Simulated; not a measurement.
Input:

Input:
```yaml
crystal:
  periodic: [false, false, false]
  atoms:
    - {symbol: Sr, position_ang: [-0.08053828, -0.54825205, -0.21537451]}
    - {symbol: Cl, position_ang: [1.80220743, 1.00554733, -1.39944353]}
    - {symbol: Cl, position_ang: [-1.62218068, 0.21995724, 1.88086892]}
basis:
  gaussian:
    orbitals: def2-TZVPD
hamiltonian:
  xc: {name: LC-wPBE}
total_charge: -1
magnetization: {spin_polarized: true, initial_magnetization: 1}
output: {forces: true}
```

Question: Which total energy does the run end on?

Answer: -951.13235 Eh (LC-wPBE/def2-TZVPD). The basis has 125 functions.
